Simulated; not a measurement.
Total energies of TaS(OSiH3)3 (TaSi₃SO₃H₉) from the program at PBE-D4/def2-TZVP, gas phase (1 Eh = 27.2114 eV = 2625.5 kJ/mol). The reference geometry is relaxed at r2SCAN-D4/def2-SVP.

```
atom   x (Å)   y (Å)   z (Å)
 Ta1  -0.041  -0.044  -0.305
  S2  -0.338  -0.378  -2.445
  O3   0.460   1.770  -0.044
 Si4   0.822   3.360  -0.441
  H5   0.861   3.506  -1.923
  H6   2.149   3.700   0.146
  H7  -0.228   4.244   0.139
  O8   1.334  -1.209   0.295
 Si9   2.525  -2.389   0.197
 H10   2.550  -2.955  -1.181
 H11   2.213  -3.456   1.188
 H12   3.837  -1.765   0.524
 O13  -1.672  -0.423   0.590
Si14  -3.275  -0.890   0.770
 H15  -3.860  -1.182  -0.568
 H16  -4.019   0.219   1.430
 H17  -3.318  -2.107   1.629
```

```tsv
state	geometry	energy (Eh)
charge 0 singlet	reference	-1554.45434
charge 1 doublet	reference	-1554.12727
charge 1 doublet	relaxed at r2SCAN-D4/def2-SVP	-1554.14751
free Ta atom (quartet)	–	-56.85725
free S atom (triplet)	–	-397.93833
free O atom (triplet)	–	-75.00967
free Si atom (triplet)	–	-289.22285
free H atom (doublet)	–	-0.49962
```

In the def2 sets Ta takes a core potential; there is no spin–orbit coupling.

**Question.** Work out the vertical ionisation energy to the doublet.

**Answer.** E(charge 1 doublet) − E(charge 0 singlet) = -1554.12727 − (-1554.45434) = 0.32707 Eh = 8.90 eV. For comparison, −ε of the highest occupied level is 6.15 eV at this level, 2.75 eV less.

**Question.** How much does the charge 1 doublet relax, and what is the adiabatic ionisation energy?

**Answer.** Relaxation: -1554.12727 − (-1554.14751) = 0.02024 Eh = 0.55 eV. Adiabatic ionisation energy: 0.30683 Eh = 8.35 eV, without zero-point energy. 

**Question.** What is the binding energy per atom against free atoms?

**Answer.** Atoms: 1 × (-56.85725) + 1 × (-397.93833) + 3 × (-75.00967) + 3 × (-289.22285) + 9 × (-0.49962) = -1551.98972 Eh. Binding: -1551.98972 − (-1554.45434) = 2.46462 Eh = 67.07 eV, or 3.95 eV for each of 17 atoms (no zero-point energy, no counterpoise term).

At PBE-D4/def2-TZVP the gap within one spin of the charge 1 doublet nearly closes, so an electron or hole may be smeared out by delocalisation error.

Cost: 3 timed runs behind this (PBE-D4/def2-TZVP single point; inputs of 17 atoms) took 14 to 19 s of wall time each, on one NVIDIA H100 GPU, with 2 threads of AMD EPYC 7R13. Launch command: `dft run in.yaml --threads 2 --pin off --events-out ev --progress --plain --max-ram 32768MiB --backend cuda --devices 0, --max-vram 18GiB`. The hosts and some GPUs were shared, so the times are rough. The program was a development build.
